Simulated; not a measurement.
Program: an electronic-structure code. Geometries: PBE0-D4/def2-TZVP. ΔE: electronic, gas phase. CBS: MP2 limit from def2 TZ/QZ plus the TZ coupled-cluster correction, frozen cores. This one scheme is used for every species. Functionals use def2-TZVPP. B3LYP here is the variant with VWN-RPA as its local correlation; programs differ in this. One conformer a species, not always the lowest.

Reaction (ligand exchange at a B–C bond): `C=CB1C[SiH2]1` + PH₃ → `PB1C[SiH2]1` + `C=C`

**Question.** Is it downhill or uphill in electronic energy at CCSD(T)/CBS, and by how much? (Estimate.)

**Answer.** The calculation gave: Downhill: ΔE = -6.6 kJ/mol.

**Question.** What do these levels give: r2SCAN-D4, PBE0-D4, ωB97X-V, ωB97M-V, B3LYP, HF/CBS(def2)? (Estimate.)

**Answer.** The calculation gave: r2SCAN-D4 -9.8, PBE0-D4 -8.9, ωB97X-V -7.1, ωB97M-V -2.7, B3LYP -4.5, HF/CBS(def2) -2.7 kJ/mol.

Largest T1 diagnostic among the species: 0.017.

Wall times of runs on species here: CCSD(T)/def2-TZVPP single point (4 runs), 1 s to 2.8 min each. They ran on 2 to 4 threads of various AMD EPYC and Arm Neoverse processors (where recorded). Some shared hosts; development build.
